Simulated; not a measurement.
All-electron atom: Am III in [Hg] 5f7 6p4 7s2 (not the ground configuration). Method: Dirac Kohn-Sham, BLYP, spin-unpolarised, spherical densities, finite nucleus; open shells fill j = l - 1/2 first; Fermi nuclear charge, rms radius 5.9048 fm; computed with a radial shooting solver on a logarithmic mesh with Libxc functionals.

Normalised radial functions P(r) = r R(r) (large component), r in bohr:

| r | 6s1/2 | 5f7/2 | 6d3/2 |
|---|---|---|---|
| 0.0008504 | 0.0676 | 0.0000 | 0.0000 |
| 0.00099 | 0.0742 | 0.0000 | 0.0000 |
| 0.001162 | 0.0815 | 0.0000 | 0.0000 |
| 0.001353 | 0.0889 | 0.0000 | 0.0001 |
| 0.001587 | 0.0969 | 0.0000 | 0.0001 |
| 0.001848 | 0.1046 | 0.0000 | 0.0001 |
| 0.002168 | 0.1127 | 0.0000 | 0.0001 |
| 0.002545 | 0.1203 | 0.0000 | 0.0002 |
| 0.002962 | 0.1269 | 0.0000 | 0.0003 |
| 0.003476 | 0.1326 | 0.0000 | 0.0004 |
| 0.004047 | 0.1364 | 0.0000 | 0.0006 |
| 0.004749 | 0.1378 | 0.0000 | 0.0009 |
| 0.005529 | 0.1360 | 0.0000 | 0.0012 |
| 0.006488 | 0.1298 | 0.0000 | 0.0018 |
| 0.007553 | 0.1189 | 0.0000 | 0.0025 |
| 0.008864 | 0.1012 | 0.0001 | 0.0037 |
| 0.0104 | 0.0763 | 0.0002 | 0.0053 |
| 0.01211 | 0.0456 | 0.0003 | 0.0075 |
| 0.01421 | 0.0060 | 0.0005 | 0.0108 |
| 0.01654 | -0.0373 | 0.0008 | 0.0152 |
| 0.01941 | -0.0862 | 0.0014 | 0.0215 |
| 0.0226 | -0.1321 | 0.0025 | 0.0295 |
| 0.02652 | -0.1735 | 0.0042 | 0.0406 |
| 0.03088 | -0.1992 | 0.0070 | 0.0540 |
| 0.03623 | -0.2034 | 0.0118 | 0.0712 |
| 0.04252 | -0.1765 | 0.0195 | 0.0914 |
| 0.0495 | -0.1181 | 0.0307 | 0.1120 |
| 0.05809 | -0.0245 | 0.0485 | 0.1329 |
| 0.06762 | 0.0837 | 0.0730 | 0.1484 |
| 0.07936 | 0.1953 | 0.1090 | 0.1549 |
| 0.09239 | 0.2700 | 0.1545 | 0.1461 |
| 0.1084 | 0.2831 | 0.2147 | 0.1158 |
| 0.1262 | 0.2131 | 0.2814 | 0.0646 |
| 0.1481 | 0.0556 | 0.3554 | -0.0100 |
| 0.1738 | -0.1489 | 0.4221 | -0.0947 |
| 0.2023 | -0.3211 | 0.4642 | -0.1672 |
| 0.2375 | -0.3993 | 0.4682 | -0.2119 |
| 0.2764 | -0.3240 | 0.4184 | -0.2052 |
| 0.3244 | -0.0898 | 0.2997 | -0.1363 |
| 0.3777 | 0.2101 | 0.1255 | -0.0198 |
| 0.4432 | 0.4813 | -0.1078 | 0.1289 |
| 0.5159 | 0.5780 | -0.3509 | 0.2557 |
| 0.6055 | 0.4411 | -0.5941 | 0.3301 |
| 0.7105 | 0.0865 | -0.7878 | 0.3123 |
| 0.8271 | -0.3450 | -0.9020 | 0.2040 |
| 0.9707 | -0.7518 | -0.9406 | 0.0144 |
| 1.13 | -0.9859 | -0.9071 | -0.2013 |
| 1.326 | -1.0289 | -0.8157 | -0.4215 |
| 1.544 | -0.9047 | -0.6955 | -0.5884 |
| 1.812 | -0.6768 | -0.5541 | -0.6939 |
| 2.109 | -0.4459 | -0.4219 | -0.7191 |
| 2.475 | -0.2468 | -0.2975 | -0.6728 |
| 2.904 | -0.1155 | -0.1953 | -0.5702 |
| 3.381 | -0.0472 | -0.1213 | -0.4435 |
| 3.968 | -0.0150 | -0.0667 | -0.3057 |
| 4.619 | -0.0040 | -0.0339 | -0.1914 |
| 5.421 | -0.0008 | -0.0145 | -0.1018 |
| 6.311 | -0.0001 | -0.0055 | -0.0478 |
| 7.405 | 0.0000 | -0.0016 | -0.0179 |
| 8.621 | 0.0000 | -0.0004 | -0.0057 |
| 10.12 | 0.0000 | -0.0001 | -0.0013 |

6s1/2: eigenvalue -71.013 eV, 5 radial nodes at r = 0.0145, 0.0602, 0.155, 0.340, 0.733 bohr, <r> = 1.38 bohr, 90 % of the charge inside 1.95 bohr. 5f7/2: eigenvalue -22.155 eV, 1 radial node at r = 0.413 bohr, <r> = 1.29 bohr, 90 % of the charge inside 2.06 bohr. 6d3/2 (empty): eigenvalue -17.814 eV, 3 radial nodes at r = 0.145, 0.386, 0.981 bohr, <r> = 2.45 bohr, 90 % of the charge inside 3.65 bohr.

Run time: the run behind this needed 0.24 s of wall time on one thread (processor not recorded).
